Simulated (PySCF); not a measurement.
Zero-point energy and free energy from harmonic frequencies

System: CH2O, charge +1, doublet, at the geometry optimised at the base level (a state made from the parent by changing its charge; the spin is typed, not shown lowest). Level: PySCF with HF/def2-SVP, frequencies. Sums are taken with unrounded values, so a last digit can differ.

Electronic energy -113.431656 Eh; harmonic frequencies (cm⁻¹, unscaled): 1045, 1251, 1439, 1760, 3129, 3287. At 298.15 K and 1 atm the ideal-gas enthalpy is -113.400688 Eh and the entropy 53.68 cal/(mol K).

Problem. Work out the zero-point energy, the thermal part of the enthalpy and the Gibbs energy.

Solution. The frequencies add up to 11912 cm⁻¹; half of that over 219474.6 cm⁻¹/Eh is 0.02714 Eh = 17.03 kcal/mol (the program: 17.03). H - E - ZPE = 2.40 kcal/mol comes from translation, rotation, pV and thermally filled vibrations (RT = 0.592 kcal/mol). TS = 298.15 × 53.68/1000 = 16.00 kcal/mol = 0.02550 Eh, so G = H - TS = -113.42619 Eh.
